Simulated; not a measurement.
Results of a calculation; reference values are marked as such.
Task: The mean radii <r> (bohr) of the occupied orbitals of an atom or ion are listed with their occupations. Code: a radial shooting solver on a logarithmic mesh with Libxc functionals. Model: scalar-relativistic Kohn-Sham, PBE, spin-unpolarised, spherical densities, finite nucleus; Fermi nuclear charge, rms radius of each element as measured or else 0.836 A^(1/3) + 0.57 fm.

| orbital | occ. | <r> |
|---|---|---|
| 1s | 2 | 0.01388 |
| 2s | 2 | 0.05827 |
| 2p | 6 | 0.05412 |
| 3s | 2 | 0.1503 |
| 3p | 6 | 0.1543 |
| 3d | 10 | 0.1403 |
| 4s | 2 | 0.3260 |
| 4p | 6 | 0.3506 |
| 4d | 10 | 0.3642 |
| 4f | 14 | 0.3622 |
| 5s | 2 | 0.6823 |
| 5p | 6 | 0.7680 |
| 5d | 10 | 0.9067 |
| 6s | 2 | 1.504 |
| 6p | 6 | 1.827 |
| 5f | 2 | 1.496 |
| 7d | 1 | 6.260 |

Name the element and its charge.

Result: Z = 91, protactinium, charge +2: Pa2+ in [Rn] 5f2 7d1. The 1s radius gives Z: for a bare nucleus <r> = (2 gamma + 1)/(2Z) with gamma = sqrt(1 - (Z/c)^2), 0.01371 bohr for Z = 91, and screening makes it slightly larger (0.01388 here). The occupations add up to 89, and the charge is Z minus that.

The run behind this took 0.21 s on one thread (processor not recorded).
